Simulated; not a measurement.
Species: the bohrium ion Bh+. Configuration: [Rn] 5f14 6d4 7s2.

Calculated with a radial shooting solver on a logarithmic mesh with Libxc functionals: Dirac Kohn-Sham, PBE, spin-unpolarised, spherical densities, finite nucleus; open shells fill j = l - 1/2 first; Fermi nuclear charge, rms radius 5.97 fm (estimated from 0.836 A^(1/3) + 0.57 fm).

Energy parts (eV):
part                       energy
total                 -1137231.90
kinetic                1547316.95
electron-nucleus      -3078319.64
Hartree                 411198.07
exchange-correlation    -17427.28

Orbitals (lengths in bohr, moments of r in powers of bohr; r(max) is where P^2 peaks; r(90%) holds 90 % of the orbital's charge):
| orbital | occ. | eigenvalue (eV) | r(max) | r(90%) | small-component weight |
|---|---|---|---|---|---|
| 1s1/2 | 2 | -169255.2 | 0.005945 | 0.0202 | 1.83e-01 |
| 2s1/2 | 2 | -33641.35 | 0.03779 | 0.0706 | 4.47e-02 |
| 2p1/2 | 2 | -32701.17 | 0.02538 | 0.0600 | 4.52e-02 |
| 2p3/2 | 4 | -24310.76 | 0.03652 | 0.0767 | 3.52e-02 |
| 3s1/2 | 2 | -8895.032 | 0.1081 | 0.172 | 1.56e-02 |
| 3p1/2 | 2 | -8442.901 | 0.09875 | 0.164 | 1.57e-02 |
| 3p3/2 | 4 | -6435.776 | 0.1204 | 0.195 | 1.27e-02 |
| 3d3/2 | 4 | -5726.772 | 0.09142 | 0.173 | 1.26e-02 |
| 3d5/2 | 6 | -5364.471 | 0.09685 | 0.181 | 1.20e-02 |
| 4s1/2 | 2 | -2473.118 | 0.2393 | 0.357 | 6.00e-03 |
| 4p1/2 | 2 | -2255.813 | 0.2338 | 0.355 | 5.92e-03 |
| 4p3/2 | 4 | -1694.776 | 0.2739 | 0.412 | 4.79e-03 |
| 4d3/2 | 4 | -1354.896 | 0.2601 | 0.411 | 4.56e-03 |
| 4d5/2 | 6 | -1260.025 | 0.2707 | 0.426 | 4.32e-03 |
| 4f5/2 | 6 | -812.7551 | 0.2230 | 0.412 | 3.97e-03 |
| 4f7/2 | 8 | -785.4090 | 0.2275 | 0.419 | 3.87e-03 |
| 5s1/2 | 2 | -611.9868 | 0.4805 | 0.701 | 2.20e-03 |
| 5p1/2 | 2 | -517.7779 | 0.4868 | 0.721 | 2.09e-03 |
| 5p3/2 | 4 | -363.6319 | 0.5641 | 0.839 | 1.64e-03 |
| 5d3/2 | 4 | -226.1593 | 0.5883 | 0.917 | 1.40e-03 |
| 5d5/2 | 6 | -203.8305 | 0.6112 | 0.956 | 1.31e-03 |
| 5f5/2 | 6 | -46.4239 | 0.6806 | 1.26 | 8.56e-04 |
| 5f7/2 | 8 | -42.3418 | 0.6947 | 1.30 | 8.17e-04 |
| 6s1/2 | 2 | -105.2128 | 0.9784 | 1.49 | 5.88e-04 |
| 6p1/2 | 2 | -74.1192 | 1.040 | 1.64 | 4.96e-04 |
| 6p3/2 | 4 | -46.4618 | 1.246 | 2.02 | 3.32e-04 |
| 6d3/2 | 4 | -13.5703 | 1.590 | 3.05 | 1.59e-04 |
| 6d5/2 | 0 | -11.7671 | 1.694 | 3.29 | 1.36e-04 |
| 7s1/2 | 2 | -14.6278 | 2.379 | 3.93 | 8.50e-05 |

The highest occupied level is 6d3/2 at -13.570 eV. The density falls to 0.001 e/bohr^3 at r = 4.37 bohr.

Time and hardware: the calculation behind this took 0.23 s of wall time on one thread (processor not recorded).
